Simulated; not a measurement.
The same ligand exchange along the group F, Cl, Br.

Isolated molecules relaxed with PBE0-D4/def2-TZVP; ΔE leaves out vibrations. CCSD(T)/CBS adds triple-zeta CCSD(T) − MP2 to the extrapolated MP2 energy (def2 sets, frozen cores). This one scheme is used for every species. Functionals use def2-TZVPP. For Br outer-core shells are correlated without core-valence functions, which leaves a few kJ/mol of doubt a bond. Scalar relativity is left out up to krypton. Each species was taken in one conformer, which may not be the lowest. Close contacts that the SMILES don't draw, and that count in the energies: Cl···B 2.13 Å in `BC(C)Cl`; Br···B 2.28 Å in `BC(C)Br`.

```csv
reaction,B2PLYP (kJ/mol),CCSD/CBS(def2) (kJ/mol),MP2/CBS(def2) (kJ/mol)
`BC(C)F` + `N=C=N` → `BN=C=N` + `CCF`,-131,-122,-128
`BC(C)Cl` + `N=C=N` → `BN=C=N` + `CCCl`,-112,-107,-102
`BC(C)Br` + `N=C=N` → `BN=C=N` + `CCBr`,-102,-94,-90
```

(1) Give the CCSD(T)/CBS values in the same order. (An estimate is asked.)

Largest T1 diagnostic: 0.017, for `N=C=N`.

Results:

(1) The program gave: -122, -102, -89 kJ/mol.

Wall-clock times of runs on species here (5 to 10 atoms): PBE0-D4/def2-TZVPP single point (8 runs), 0.8 to 6 s each; PBE0-D4/def2-TZVP vibrational analysis (7 runs), 10 s to 4.3 min each. They ran on 2 to 4 threads of various Arm Neoverse processors (where recorded). Some hosts were shared with other jobs. The program was a development build.
